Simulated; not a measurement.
Reactions of C2H6BFO, SMILES `BC(O)CF`.

Gas-phase electronic energies from the program, PBE0-D4/def2-TZVP geometries. CCSD(T)/CBS is the MP2 limit (def2-TZVPP, def2-QZVPP) plus CCSD(T) − MP2 in def2-TZVPP, frozen cores. This one scheme is used for every species, atoms too. For atomizations the MP2-based limit and the directly extrapolated one differ by several kJ/mol either way, and by 10 to 25 for some Ge, Se and Sn compounds, so smaller differences from it don't rank the levels. DFT in def2-TZVPP. Open shells (•) are unrestricted, without spin–orbit coupling. Spin–orbit coupling would lower the free atoms: a little for B, C, F, O. Elements past krypton have def2 core potentials. Bonds to Sn are less sure, by a few kJ/mol each and by 10 to 20 or more in all where they break to atoms, as the def2 sets lack core-valence functions. One conformer a species, not always the lowest. Close contacts that the SMILES don't draw, and that count in the energies: O···B 1.70 Å in `BC(O)CF`; O···B 1.68 Å in `BCO`; Cl···B 2.10 Å in `[BH2][SnH2][CH2]Cl`.

```
                                                           reaction  CCSD(T)/CBS(def2) (kJ/mol)
                                      `BC(O)CF` + H₂ → `BCO` + `CF`                         -43
`BC(O)CF` + `[CH3][SnH2][CH2]Cl` → `[BH2][SnH2][CH2]Cl` + `CC(O)CF`                           ?
                              `BC(O)CF` + `C=N` → `BC(CF)N=C` + H₂O                         -41
                             `BC(O)CF` → B• + 2 C• + F• + 6 H• + O•                        4119
          `BC(O)CF` + `C=C([SiH3])SC` → `BSC(=C)[SiH3]` + `CC(O)CF`                        -140
                            `BC(O)CF` + `C=CCO` → `C=CCOCF` + `BCO`                          12
                                              `BC(O)CF` → `BC(F)OC`                          28
                    `BC(O)CF` + `CB(Cl)Cl` → `BB(C)Cl` + `OC(Cl)CF`                           ?
                                                `BC(O)CF` → `OCCBF`                           ?
                                  `BC(O)CF` + BH₃ → `BCC(B)O` + H–F                         -93
```

(1) Fill in the missing values. (Best estimate.)

Largest T1 diagnostic: 0.014, for `BSC(=C)[SiH3]`.

Answers

(1) The calculation gave: `BC(O)CF` + `[CH3][SnH2][CH2]Cl` → `[BH2][SnH2][CH2]Cl` + `CC(O)CF`: +2.0 kJ/mol; `BC(O)CF` + `CB(Cl)Cl` → `BB(C)Cl` + `OC(Cl)CF`: +138.1 kJ/mol; `BC(O)CF` → `OCCBF`: -242.9 kJ/mol.

Wall-clock times of runs on species here (2 to 13 atoms): PBE0-D4/def2-TZVPP single point (22 runs), 0.05 to 4.2 s each on 2 to 4 threads; CCSD(T)/def2-QZVPP single point (6 runs), 0.15 to 21 s each on 2 threads; MP2/def2-QZVPP single point (16 runs), 10 to 36 s each on 2 to 4 threads; PBE0-D4/def2-TZVP relaxation (22 runs), 0.15 to 98 s each on 2 to 4 threads; PBE0-D4/def2-TZVP vibrational analysis (16 runs), 0.15 s to 3.3 min each on 2 to 4 threads; CCSD(T)/def2-TZVPP single point (22 runs), 0.1 s to 7.5 min each on 2 to 4 threads. They ran on various Arm Neoverse and Intel Xeon processors (where recorded). Some hosts were shared, so the times are rough. The program was a development build.
